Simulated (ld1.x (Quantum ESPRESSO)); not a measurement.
# americium: TM pseudisation with PBEsol, scalar-relativistic reference atom.

ld1.x (Quantum ESPRESSO) 7.5 was run on this input:

```
&input
   title='Am', zed=95., rel=1, dft='PBESOL', iswitch=3,
   config='[Rn] 5f7 6d0 7s1.5 7p0.5',
   nld=4, rlderiv=4.55, eminld=-2.0, emaxld=5.0, deld=0.02
 /
 &inputp
   pseudotype=2, tm=.true., lloc=0,
   nlcc=.true., new_core_ps=.true., rcore=0.55,
   file_pseudopw='Am.UPF', file_wfcaegen='ae.wfc', file_wfcncgen='nc.wfc', file_beta='beta', file_chi='chi'
 /
4
7P  2  1   0.50   0.00  3.55  3.55  0.0
6D  3  2   0.00   0.00  4.20  4.20  0.0
5F  4  3   7.00   0.00  1.10  1.10  0.0
7S  1  0   1.50   0.00  2.95  2.95  0.0
 &test
   configts(1)='5f7 6d0 7s1.5 7p0.5'
 /
```

Command:

```bash
ld1.x < Am.in > Am.out
```

Output (shortened: banner, matrices, multipoles, cross overlaps and the repeated all-electron block are left out):

```
Program LD1 v.7.5
     --------------------------- All-electron run ----------------------------

     Am
     scalar relativistic calculation

     atomic number is 95.00
     dft =PBESOL   lsd =0 sic =0 latt =0  beta=0.20 tr2=1.0E-14
     Exchange-correlation= PBESOL
                           (   1   4  10   8   0   0   0)
     mesh =1293 r(mesh) =  99.09937 a.u. xmin = -7.00 dx = 0.01250
     1 Ry =  13.60569312 eV, c = 137.03599908

     n l     nl                  e(Ry)          e(Ha)          e(eV)
     1 0     1S 1( 2.00)     -9233.0561     -4616.5281   -125622.1279
     2 0     2S 1( 2.00)     -1747.7766      -873.8883    -23779.7120
     2 1     2P 1( 6.00)     -1433.6740      -716.8370    -19506.1283
     3 0     3S 1( 2.00)      -445.7960      -222.8980     -6065.3641
     3 1     3P 1( 6.00)      -359.3577      -179.6789     -4889.3107
     4 0     4S 1( 2.00)      -115.6737       -57.8369     -1573.8214
     4 1     4P 1( 6.00)       -87.4995       -43.7498     -1190.4915
     3 2     3D 1(10.00)      -288.4346      -144.2173     -3924.3524
     5 0     5S 1( 2.00)       -26.0170       -13.0085      -353.9792
     5 1     5P 1( 6.00)       -17.1616        -8.5808      -233.4951
     4 2     4D 1(10.00)       -60.5548       -30.2774      -823.8903
     6 0     6S 1( 2.00)        -3.8031        -1.9015       -51.7435
     5 2     5D 1(10.00)        -8.2269        -4.1134      -111.9324
     4 3     4F 1(14.00)       -32.4525       -16.2263      -441.5392
     6 1     6P 1( 6.00)        -1.7452        -0.8726       -23.7445
     5 3     5F 1( 7.00)        -0.2484        -0.1242        -3.3791
     6 2     6D 1( 0.00)        -0.1330        -0.0665        -1.8101
     7 0     7S 1( 1.50)        -0.3254        -0.1627        -4.4275
     7 1     7P 1( 0.50)        -0.0969        -0.0485        -1.3185

     final scf error:  9.1E-15 reached in  29 iterations

     Etot =  -60766.200140 Ry,  -30383.100070 Ha, -826766.271357 eV

     Ekin =   72617.582891 Ry,   36308.791446 Ha,  988012.548154 eV
     Encl = -154907.171418 Ry,  -77453.585709 Ha,-2107619.436869 eV
     Eh   =   22509.925514 Ry,   11254.962757 Ha,  306263.138770 eV
     Exc  =    -986.537128 Ry,    -493.268564 Ha,  -13422.521412 eV

     normalization and overlap integrals

     s(1S/1S) =  1.000000  <r> =   0.0130  <r2> =    0.0002  r(max) =   0.0076
     s(2S/2S) =  1.000000  <r> =   0.0545  <r2> =    0.0035  r(max) =   0.0460
     s(2P/2P) =  1.000000  <r> =   0.0513  <r2> =    0.0032  r(max) =   0.0396
     s(3S/3S) =  1.000000  <r> =   0.1408  <r2> =    0.0227  r(max) =   0.1298
     s(3P/3P) =  1.000000  <r> =   0.1459  <r2> =    0.0247  r(max) =   0.1331
     s(4S/4S) =  1.000000  <r> =   0.3039  <r2> =    0.1042  r(max) =   0.2890
     s(4P/4P) =  1.000000  <r> =   0.3289  <r2> =    0.1228  r(max) =   0.3115
     s(3D/3D) =  1.000000  <r> =   0.1329  <r2> =    0.0206  r(max) =   0.1090
     s(5S/5S) =  1.000000  <r> =   0.6256  <r2> =    0.4373  r(max) =   0.5967
     s(5P/5P) =  1.000000  <r> =   0.7065  <r2> =    0.5602  r(max) =   0.6677
     s(4D/4D) =  1.000000  <r> =   0.3406  <r2> =    0.1334  r(max) =   0.3154
     s(6S/6S) =  1.000000  <r> =   1.3848  <r2> =    2.1441  r(max) =   1.2632
     s(5D/5D) =  1.000000  <r> =   0.8244  <r2> =    0.7719  r(max) =   0.7472
     s(4F/4F) =  1.000000  <r> =   0.3339  <r2> =    0.1300  r(max) =   0.2715
     s(6P/6P) =  1.000000  <r> =   1.7431  <r2> =    3.4309  r(max) =   1.5237
     s(5F/5F) =  1.000000  <r> =   1.3591  <r2> =    2.3770  r(max) =   0.9595
     s(6D/6D) =  1.000000  <r> =   3.5315  <r2> =   15.4317  r(max) =   2.4197
     s(7S/7S) =  1.000000  <r> =   4.0069  <r2> =   18.2199  r(max) =   3.3910
     s(7P/7P) =  1.000000  <r> =   6.1525  <r2> =   43.5915  r(max) =   5.0588

     ------------------------ End of All-electron run ------------------------

     --------------------- Generating NC pseudopotential ---------------------

      Generating local pot.: lloc=0, matching radius rcloc =   2.9500

      Computing core charge for nlcc:

       r > 0.55 : true rho core
      Core charge pseudized with two Bessel functions
      Integrated core pseudo-charge :  46.13

      Wfc   7P  rcut= 3.565  Using Troullier-Martins method

      Wfc   6D  rcut= 4.247  Using Troullier-Martins method

      Wfc   5F  rcut= 1.101  Using Troullier-Martins method

     ------------------- End of pseudopotential generation -------------------

     Computing logarithmic derivative in   4.54893
     Computing logarithmic derivative in   4.54893
     Computing the partial wave expansion
       no projector for channel:   0
     R is outside the sphere for l=    1 j= 0.00
     R is outside the sphere for l=    2 j= 0.00
     R is outside the sphere for l=    3 j= 0.00

     ---------------------- Testing the pseudopotential ----------------------

     Am
     scalar relativistic calculation

     atomic number is 95.00   valence charge is  9.00
     dft =PBESOL   lsd =0 sic =0 latt =0  beta=0.20 tr2=1.0E-14
     mesh =1293 r(mesh) =  99.09937 xmin = -7.00 dx = 0.01250

     n l     nl             e AE (Ry)        e PS (Ry)    De AE-PS (Ry)
     4 3     5F   1( 7.00)       -0.24836       -0.24819       -0.00017
     3 2     6D   1( 0.00)       -0.13304       -0.13304        0.00000
     1 0     7S   1( 1.50)       -0.32541       -0.32541        0.00000
     2 1     7P   1( 0.50)       -0.09691       -0.09691       -0.00000

     eps = 8.8E-15  iter = 12

     Etot =  -60766.200140 Ry,  -30383.100070 Ha, -826766.271357 eV
     Etotps =  -207.851067 Ry,    -103.925533 Ha,   -2827.957831 eV

     Ekin =      94.658606 Ry,      47.329303 Ha,    1287.895944 eV
     Encl =     -62.552040 Ry,     -31.276020 Ha,    -851.063860 eV
     Ehrt =      41.217007 Ry,      20.608503 Ha,     560.785943 eV
     Ecxc =    -180.942512 Ry,     -90.471256 Ha,   -2461.848286 eV
     (Ecc =    -165.082782 Ry,     -82.541391 Ha,   -2246.065667 eV)
     Epseu=    -100.232128 Ry,     -50.116064 Ha,   -1363.727572 eV

     ---------------------- End of pseudopotential test ----------------------
```

Generation and configuration tests took about 2 s on one core of a shared server CPU.

Transferability test of the new file with ld1.x, input:

```
&input
   title='Am', zed=95., rel=1, dft='PBESOL', iswitch=2,
   config='[Rn] 5f7 6d0 7s1.5 7p0.5'
 /
 &test
   file_pseudo='Am.UPF', nconf=8,
   configts(1)='5f7 6d0 7s1.5 7p0.5',
   configts(2)='5f7 6d0 7s2 7p0',
   configts(3)='5f7 6d0 7s1 7p0',
   configts(4)='5f7 6d0 7s0 7p0',
   configts(5)='5f6 6d1 7s2 7p0',
   configts(6)='5f7 6d0 7s1 7p1',
   configts(7)='5f7 6d0 7s0 7p1',
   configts(8)='5f7 6d0 7s0 7p2'
 /
```

```bash
ld1.x < Am.test.in > Am.test.out
```

Pseudopotential blocks of its output, shortened (energy terms left out; the distinct warnings before each block abridged to one line each):

```
     ---------------------- Testing the pseudopotential ----------------------

     n l     nl             e AE (Ry)        e PS (Ry)    De AE-PS (Ry)
     4 3     5F   1( 7.00)       -0.24836       -0.24819       -0.00017
     3 2     6D   1( 0.00)       -0.13304       -0.13304       -0.00000
     1 0     7S   1( 1.50)       -0.32541       -0.32541        0.00000
     2 1     7P   1( 0.50)       -0.09691       -0.09691       -0.00000

     eps = 2.0E-15  iter = 13

     Etot =  -60766.200140 Ry,  -30383.100070 Ha, -826766.271357 eV
     Etotps =  -207.851066 Ry,    -103.925533 Ha,   -2827.957818 eV

     ---------------------- End of pseudopotential test ----------------------

          ---------------------- Testing the pseudopotential ----------------------

     n l     nl             e AE (Ry)        e PS (Ry)    De AE-PS (Ry)
     4 3     5F   1( 7.00)       -0.18779       -0.18707       -0.00072
     3 2     6D   1( 0.00)       -0.08813       -0.08766       -0.00047
     1 0     7S   1( 2.00)       -0.28724       -0.28690       -0.00034
     2 1     7P   1( 0.00)       -0.06670       -0.06692        0.00022

     eps = 7.1E-15  iter = 11

     Etot =  -60766.312223 Ry,  -30383.156112 Ha, -826767.796328 eV
     Etotps =  -207.963117 Ry,    -103.981559 Ha,   -2829.482352 eV
     dEtot_ae =      -0.112083 Ry
     dEtot_ps =      -0.112051 Ry,   Delta E=      -0.000032 Ry

     ---------------------- End of pseudopotential test ----------------------

          ---------------------- Testing the pseudopotential ----------------------

     n l     nl             e AE (Ry)        e PS (Ry)    De AE-PS (Ry)
     4 3     5F   1( 7.00)       -0.64985       -0.64740       -0.00245
     3 2     6D   1( 0.00)       -0.49607       -0.49678        0.00071
     1 0     7S   1( 1.00)       -0.66410       -0.66528        0.00119
     2 1     7P   1( 0.00)       -0.36893       -0.36991        0.00098

     eps = 3.8E-15  iter = 10

     Etot =  -60765.840520 Ry,  -30382.920260 Ha, -826761.378471 eV
     Etotps =  -207.490861 Ry,    -103.745430 Ha,   -2823.056976 eV
     dEtot_ae =       0.359621 Ry
     dEtot_ps =       0.360205 Ry,   Delta E=      -0.000585 Ry

     ---------------------- End of pseudopotential test ----------------------

          ---------------------- Testing the pseudopotential ----------------------

     n l     nl             e AE (Ry)        e PS (Ry)    De AE-PS (Ry)
     4 3     5F   1( 7.00)       -1.18116       -1.18695        0.00579  !
     3 2     6D   1( 0.00)       -0.96367       -0.97161        0.00794  !
     1 0     7S   1( 0.00)       -1.07712       -1.08631        0.00919  !
     2 1     7P   1( 0.00)       -0.70665       -0.71678        0.01013  !

     eps = 2.0E-16  iter =  7

     Etot =  -60764.973212 Ry,  -30382.486606 Ha, -826749.578152 eV
     Etotps =  -206.618549 Ry,    -103.309274 Ha,   -2811.188567 eV
     dEtot_ae =       1.226928 Ry
     dEtot_ps =       1.232517 Ry,   Delta E=      -0.005589 Ry

     ---------------------- End of pseudopotential test ----------------------

          Warning: n=4, l=3 expected 0 nodes, found 1
     ---------------------- Testing the pseudopotential ----------------------

     n l     nl             e AE (Ry)        e PS (Ry)    De AE-PS (Ry)
     4 3     5F   1( 6.00)       -0.44140       -0.55087        0.10947  !
     3 2     6D   1( 1.00)       -0.15615       -0.16362        0.00747  !
     1 0     7S   1( 2.00)       -0.32938       -0.32664       -0.00274
     2 1     7P   1( 0.00)       -0.08013       -0.07645       -0.00368

     eps = 4.7E-15  iter = 19

     Etot =  -60766.118081 Ry,  -30383.059040 Ha, -826765.154881 eV
     Etotps =  -207.724093 Ry,    -103.862047 Ha,   -2826.230269 eV
     dEtot_ae =       0.082059 Ry
     dEtot_ps =       0.126973 Ry,   Delta E=      -0.044913 Ry

     ---------------------- End of pseudopotential test ----------------------

          ---------------------- Testing the pseudopotential ----------------------

     n l     nl             e AE (Ry)        e PS (Ry)    De AE-PS (Ry)
     4 3     5F   1( 7.00)       -0.30512       -0.30596        0.00084
     3 2     6D   1( 0.00)       -0.17409       -0.17480        0.00071
     1 0     7S   1( 1.00)       -0.35885       -0.35938        0.00053
     2 1     7P   1( 1.00)       -0.12280       -0.12265       -0.00015

     eps = 7.7E-15  iter =  9

     Etot =  -60766.084107 Ry,  -30383.042054 Ha, -826764.692647 eV
     Etotps =  -207.734755 Ry,    -103.867377 Ha,   -2826.375321 eV
     dEtot_ae =       0.116033 Ry
     dEtot_ps =       0.116311 Ry,   Delta E=      -0.000278 Ry

     ---------------------- End of pseudopotential test ----------------------

          ---------------------- Testing the pseudopotential ----------------------

     n l     nl             e AE (Ry)        e PS (Ry)    De AE-PS (Ry)
     4 3     5F   1( 7.00)       -0.76010       -0.76119        0.00109
     3 2     6D   1( 0.00)       -0.57817       -0.58049        0.00232
     1 0     7S   1( 0.00)       -0.72929       -0.73183        0.00254
     2 1     7P   1( 1.00)       -0.43273       -0.43305        0.00032

     eps = 9.2E-15  iter = 10

     Etot =  -60765.544860 Ry,  -30382.772430 Ha, -826757.355816 eV
     Etotps =  -207.193778 Ry,    -103.596889 Ha,   -2819.014955 eV
     dEtot_ae =       0.655280 Ry
     dEtot_ps =       0.657288 Ry,   Delta E=      -0.002008 Ry

     ---------------------- End of pseudopotential test ----------------------

          ---------------------- Testing the pseudopotential ----------------------

     n l     nl             e AE (Ry)        e PS (Ry)    De AE-PS (Ry)
     4 3     5F   1( 7.00)       -0.41028       -0.41410        0.00382
     3 2     6D   1( 0.00)       -0.24803       -0.25052        0.00248
     1 0     7S   1( 0.00)       -0.41601       -0.41793        0.00192
     2 1     7P   1( 2.00)       -0.16442       -0.16411       -0.00031

     eps = 8.3E-15  iter = 13

     Etot =  -60765.840581 Ry,  -30382.920290 Ha, -826761.379304 eV
     Etotps =  -207.489560 Ry,    -103.744780 Ha,   -2823.039273 eV
     dEtot_ae =       0.359559 Ry
     dEtot_ps =       0.361506 Ry,   Delta E=      -0.001947 Ry

     ---------------------- End of pseudopotential test ----------------------
```
